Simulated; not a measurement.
Input:

Input:
```yaml
crystal:
  periodic: [false, false, false]
  atoms:
    - {symbol: Zr, position_ang: [0.01858577, 0.22847395, 0.07497822]}
    - {symbol: F, position_ang: [1.71477942, -0.44796938, -0.20933073]}
    - {symbol: F, position_ang: [-0.84756328, -0.75937769, 1.37475321]}
    - {symbol: F, position_ang: [-0.94981955, 0.19190730, -1.49865899]}
basis:
  gaussian:
    orbitals: def2-TZVPD
hamiltonian:
  xc: {name: BHLYP}
magnetization: {spin_polarized: true, initial_magnetization: 1}
```

Problem. What final total energy does it print?

Solution. -346.73171 Eh (BHLYP/def2-TZVPD). The basis has 160 functions.

This state (charge 0, doublet) is run at the relaxed geometry of the species with charge 1 and multiplicity 1.
